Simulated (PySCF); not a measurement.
Isomers of C6H7NO, mass 109.053 u with the commonest isotopes. Theory: PBE0/def2-SVPD in PySCF (dipole) on a GFN2-xTB geometry, gas phase. One conformer each, none proved a minimum here; rigid rotors.

Question: Order these by rotational constant B, largest first.
A. `[CH:1]#[C:2][C@H:3]([C:4]#[N:5])[CH2:6][O:7][CH3:8]` with C2–C3–C6–O7 -169°, C3–C6–O7–C8 -176°
B. `[CH2:1]=[N:2][C:3]1=[CH:4][O:5][CH:6]=[CH:7][CH2:8]1` with C1–N2–C3–C4 42°
C. `[N:1]#[C:2][C@@H:3]1[CH2:4][CH2:5][CH:6]=[CH:7][O:8]1` with C2–C3–C4–C5 -63°, C3–C4–C5–C6 -46°, C4–C5–C6–C7 18°, C6–C7–O8–C3 10°
D. `[CH:1]#[C:2][C@H:3]1[CH2:4][CH2:5][NH:6][C:7]1=[O:8]` with C2–C3–C4–C5 88°, C3–C4–C5–N6 28°, C4–C5–N6–C7 -19°, C5–N6–C7–O8 -179°

Answer: D (2135 MHz), C (2010 MHz), B (1612 MHz), A (1335 MHz).

Question: Order these by dipole moment, largest first.
A. `[N:1]#[C:2][C@@H:3]1[CH2:4][CH2:5][CH:6]=[CH:7][O:8]1` with C2–C3–C4–C5 -63°, C3–C4–C5–C6 -46°, C4–C5–C6–C7 18°, C6–C7–O8–C3 10°
B. `[CH2:1]=[N:2][C:3]1=[CH:4][O:5][CH:6]=[CH:7][CH2:8]1` with C1–N2–C3–C4 42°
C. `[CH:1]#[C:2][C@H:3]1[CH2:4][CH2:5][NH:6][C:7]1=[O:8]` with C2–C3–C4–C5 88°, C3–C4–C5–N6 28°, C4–C5–N6–C7 -19°, C5–N6–C7–O8 -179°
D. `[CH:1]#[C:2][C@H:3]([C:4]#[N:5])[CH2:6][O:7][CH3:8]` with C2–C3–C6–O7 -169°, C3–C6–O7–C8 -176°

Answer: D (4.47 D), C (4.32 D), A (3.63 D), B (0.79 D).

Question: Order these by radius of gyration √(Σ m r²/M), smallest first.
A. `[CH:1]#[C:2][C@H:3]1[CH2:4][CH2:5][NH:6][C:7]1=[O:8]` with C2–C3–C4–C5 88°, C3–C4–C5–N6 28°, C4–C5–N6–C7 -19°, C5–N6–C7–O8 -179°
B. `[CH:1]#[C:2][C@H:3]([C:4]#[N:5])[CH2:6][O:7][CH3:8]` with C2–C3–C6–O7 -169°, C3–C6–O7–C8 -176°
C. `[N:1]#[C:2][C@@H:3]1[CH2:4][CH2:5][CH:6]=[CH:7][O:8]1` with C2–C3–C4–C5 -63°, C3–C4–C5–C6 -46°, C4–C5–C6–C7 18°, C6–C7–O8–C3 10°
D. `[CH2:1]=[N:2][C:3]1=[CH:4][O:5][CH:6]=[CH:7][CH2:8]1` with C1–N2–C3–C4 42°

Answer: C (1.786 Å), A (1.854 Å), D (1.945 Å), B (2.204 Å).

```
           SMILES  point group  Ia (u·Å²)  Ib (u·Å²)  Ic (u·Å²)      κ  μa (D)  μb (D)  μc (D)
 C#C[C@H](C#N)COC           C1     165.25     378.47     515.91  -0.66    1.22    4.31    0.04
 C#C[C@H]1CCNC1=O           C1     177.38     236.70     336.01  -0.06    0.82    4.19    0.64
N#C[C@@H]1CCC=CO1           C1     158.45     251.43     285.66  -0.66    2.73    1.05    2.14
    C=NC1=COC=CC1           C1     103.12     313.51     408.40  -0.80    0.27    0.20    0.72
```

Time and hardware: 4 timed runs behind this (TDDFT PBE0/def2-SVPD; inputs of 15 atoms) took 19 to 38 s of wall time each, on one thread of various AMD EPYC, Arm Neoverse and Intel Xeon processors. The hosts were shared, so the times are rough.
